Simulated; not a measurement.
1,2-elimination from carbon

Start structure (C2H4FI, singlet), relaxed at PBE0-D4/def2-TZVP:

```csv
atom,x (Å),y (Å),z (Å)
I1,-1.4299,-1.2381,1.4686
C2,-0.0852,-0.7059,-0.1079
H3,-0.5669,-1.0180,-1.0330
H4,0.8168,-1.2928,0.0537
C5,0.2141,0.7635,-0.1424
F6,0.8996,1.1540,0.9846
H7,0.8506,0.9770,-1.0104
H8,-0.6990,1.3603,-0.2132
```

The step: C₂H₄FI (FCCI) → C₂H₃F (C=CF) + HI; bonds formed: I1–H8; bonds broken: I1–C2, C5–H8. Computed with an electronic-structure code (basis: def2-TZVPP and def2-QZVPP); correlated methods freeze the cores. Filled d shells of the heavier atoms are correlated. Core potentials replace the inner electrons of the atoms past krypton. The def2 sets are not built for correlating such inner shells, so the correlated values are less sure here. Extrapolation: Hartree–Fock as exp(−7.88 √X), correlation as X^−2.97. Energies below are by CCSD(T) at an estimated basis limit (MP2 extrapolated from triple and quadruple zeta, plus CCSD(T) − MP2 in triple zeta).

Q: What are the electronic barrier and the energy of the step, from the start structure to the end structure? (Judge from chemistry; the value comes from the calculation.)

A: Computed: Barrier 65.12 kcal/mol; step energy 21.12 kcal/mol (uphill); reverse barrier, their difference, 44.00 kcal/mol. Barrier and step energy count from the start structure, the reverse barrier from the end structure.

The saddle point: One imaginary mode of 1573i cm⁻¹.
```tsv
pair	start (Å)	saddle (Å)	end (Å)
I1–H8	3.18	2.14	1.62
I1–C2	2.14	3.02	4.01
C5–H8	1.09	1.26	2.64
```

Zero-point energy (harmonic, PBE0-D4): ZPE is 36.78 kcal/mol at the start and 31.48 kcal/mol at the saddle, so the barrier goes from 65.12 to 59.83 kcal/mol.

First-order rate constant out of the start structure at 698 K by transition-state theory, with harmonic vibrational free energies alone and no tunnelling: ΔA‡ = 58.75 kcal/mol, so k = (kB T/h) exp(−ΔA‡/kB T) ≈ 10^-5 s⁻¹ (an order of magnitude at best: rotation, the number of equivalent paths and anharmonicity are left out).

No T1 diagnostic of these runs exceeds 0.033. The T1 diagnostic is large here, which may signal multireference character or strong orbital relaxation, so CCSD(T) is less sure.

For scale, one of the runs: CCSD(T)/def2-TZVPP, 199 basis functions (an equivalent command: `dft run in.yaml --threads 4`). The run took 84 s on 4 CPU threads (shared host), with 2.9 GiB of host memory at its peak.
